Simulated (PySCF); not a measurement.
**Core levels of `[H][Sn]([H])([CH3])[CH2]C`, C$_{3}$H$_{10}$Sn**

Bonds: Sn1-C4 2.154 Å, Sn1-C8 2.165 Å, C8-C9 1.523 Å. Sn1 carries H2, H3; C4 carries H5, H6, H7; C8 carries H10, H11; C9 carries H12, H13, H14.

[PySCF integrals, density fitting: core levels; PBE0/pcSseg-1 (x2c-TZVPall-2c with s functions decontracted on Sn), isolated molecule, Gaussian nuclear model, PBE0-D3(BJ)/def2-SVP geometry]

Spinor energies are not binding energies: they lack relaxation and carry the functional's self-interaction error, while the splittings of deep shells compare well with spectra.

Q: List the spinor energies −ε of Sn1 between 25 eV and 9 keV with their spin–orbit splittings (two-component X2C with spin–orbit coupling (screened-nuclear two-electron part)).

A: 
| shell | −ε (eV) | splitting (eV) |
| --- | --- | --- |
| 2s | 4408.8 |  |
| 2p1/2 | 4114.9 | 230.17 |
| 2p3/2 | 3884.8 |  |
| 3s | 860.4 |  |
| 3p1/2 | 740.9 | 42.49 |
| 3p3/2 | 698.4 |  |
| 3d3/2 | 487.6 | 8.61 |
| 3d5/2 | 479.0 |  |
| 4s | 139.86 |  |
| 4p1/2 | 99.61 | 7.67 |
| 4p3/2 | 91.95 |  |
| 4d3/2 | 28.56 | 1.05 |
| 4d5/2 | 27.51 |  |

Time and hardware: the PySCF run behind this (14 atoms in its input) needed 88 s of wall time on one thread of Arm Neoverse V2, with a peak memory of 1.3 GiB. The host was shared with other jobs, which can slow a run.
